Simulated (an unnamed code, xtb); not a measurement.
Ranking isomers of C4H5Se−

3 gas-phase structures of C4H5Se−, from a drawn sample of its isomers (lower ones may exist). Each was relaxed with GFN2-xTB:

A. `CC#CC[Se-]`, a singlet
B. `C=C/C=C\[Se-]`, a singlet
C. `[Se-]CC1C=C1`, a singlet

Make a reasoned guess at their ranking by r2SCAN-D4/def2-SVPD single-point energy.

Calculated order at r2SCAN-D4/def2-SVPD: B (0.000), A (1.132), C (2.143) eV.

Energies above the lowest of each column, in eV; the last columns are at B3LYP/def2-SVPD geometries:

```json
{"structure": "B", "GFN2-xTB": "0.000", "HF/STO-3G": "0.000", "r2SCAN-D4/def2-SVPD": "0.000", "B3LYP/def2-SVPD": "0.000", "CCSD(T)/def2-SVPD + ΔMP2/def2-TZVPPD": "0.000"}
{"structure": "A", "GFN2-xTB": "0.351", "HF/STO-3G": "0.448", "r2SCAN-D4/def2-SVPD": "1.132", "B3LYP/def2-SVPD": "1.024", "CCSD(T)/def2-SVPD + ΔMP2/def2-TZVPPD": "0.918"}
{"structure": "C", "GFN2-xTB": "1.445", "HF/STO-3G": "2.240", "r2SCAN-D4/def2-SVPD": "2.143", "B3LYP/def2-SVPD": "2.198", "CCSD(T)/def2-SVPD + ΔMP2/def2-TZVPPD": "2.061"}
```

Every level run on B puts it lowest or level with the lowest. Flexible structures stand in one conformer each, not always the lowest. ΔMP2 is the change of the MP2 energy from the smaller to the larger basis.

Programs: unnamed code, xtb 6.7.1.

Wall-clock times with 10 atoms in the input: unnamed code (15 runs), 0.16 to 53 s each. They ran on 4 threads of Arm Neoverse V1. Each time covers all that its run computed. The hosts were shared, and the unnamed code was a development build.
